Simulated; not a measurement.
`[SiH3]OB(Cl)Cl` + `C[CH2][InH][OH]` → `[OH][InH][B](Cl)Cl` + `CCO[SiH3]`  (redistribution)

Program: an electronic-structure code. Geometries: PBE0-D4/def2-TZVP. ΔE: electronic, gas phase. CCSD(T)/CBS is the MP2 limit (def2-TZVPP, def2-QZVPP) plus CCSD(T) − MP2 in def2-TZVPP, frozen cores. DFT in def2-TZVPP. def2 core potentials past Kr. For In outer-core shells are correlated without core-valence functions, which leaves a few kJ/mol of doubt a bond. One conformer a species, not always the lowest.

`[SiH3]OB(Cl)Cl`:

```xyz
8

Si   -0.022    1.235   -0.285
O    -0.124   -0.401   -0.600
B    -0.006   -1.483    0.168
Cl    0.323   -1.345    1.896
Cl   -0.178   -3.077   -0.533
H    -1.069    1.613    0.693
H    -0.249    1.907   -1.582
H     1.325    1.551    0.243
```

`C[CH2][InH][OH]`:

```xyz
11

C     0.155    0.271    1.721
C    -0.390    0.458    0.312
In    0.500   -0.789   -1.209
O    -0.231   -0.517   -3.051
H     0.014   -0.752    2.081
H     1.225    0.484    1.777
H    -0.343    0.935    2.435
H    -0.262    1.491   -0.025
H    -1.466    0.263    0.277
H     1.718   -1.993   -1.221
H    -0.919    0.150   -3.097
```

`[OH][InH][B](Cl)Cl`:

```xyz
7

O    -1.334   -0.465   -1.710
In   -0.544    0.766   -0.353
B     0.961   -0.169    1.050
Cl    0.455   -0.927    2.540
Cl    2.666   -0.175    0.672
H    -1.008   -1.365   -1.653
H    -1.197    2.334   -0.547
```

`CCO[SiH3]`:

Z-matrix (Å, degrees):
```
C
C 1 1.508
H 1 1.092 2 110.5
H 1 1.093 2 110.4 3 120.1
H 1 1.092 2 110.5 3 -119.9
O 2 1.416 1 109.3 3 59.9
H 2 1.098 1 110.3 3 -60.9
H 2 1.099 1 110.3 3 -179.2
Si 6 1.642 2 122.3 1 -180.0
H 9 1.491 6 111.0 2 59.9
H 9 1.481 6 106.6 2 -180.0
H 9 1.491 6 111.0 2 -59.9
```

CCSD(T)/CBS gives +45.7 kcal/mol.

Q: Another level gave +45.2 kcal/mol. Which?
A. MP2/def2-TZVPP
B. CAM-B3LYP/def2-TZVPP
C. revPBE/def2-TZVPP
D. BLYP/def2-TZVPP

A: B. CAM-B3LYP 45.2, BLYP 42.9, revPBE 41.4, MP2/def2-TZVPP 47.7 kcal/mol.

Largest T1 diagnostic among the species: 0.016.

Leaving LDA and LC-ωPBE aside and taking each functional with its dispersion term where it has one, the values, not all of them listed here, spread over 3.8 kcal/mol, from revPBE-D4 to BHLYP-D4. LDA lies +1.4 kcal/mol from PBE without D4. At CCSD(T), def2-SVP lies +0.7 kcal/mol from the extrapolated value and def2-TZVPP −0.2 kcal/mol. From PBE to PBE0 (25 % exact exchange), in def2-TZVPP and without D4, ΔE moves by +1.5 kcal/mol.

CCSD(T)/CBS has its own doubt, a few kJ/mol and more with outer-core shells, so smaller differences from it don't rank the levels.

Wall times of runs on species here (7 to 12 atoms): revPBE-D4/def2-TZVPP single point (4 runs), 1.1 to 1.9 s each; BHLYP-D4/def2-TZVPP single point (4 runs), 1.8 to 2.5 s each; PBE0-D4/def2-TZVPP single point (4 runs), 2 to 2.9 s each; CCSD(T)/def2-SVP single point (4 runs), 2.3 to 4.1 s each; PBE0-D4/def2-TZVP relaxation (4 runs), 17 to 78 s each; PBE0-D4/def2-TZVP vibrational analysis (4 runs), 75 s to 2 min each. They ran on 4 threads of various Arm Neoverse and Intel Xeon processors. The hosts were shared, so the times are rough. The program was a development build.
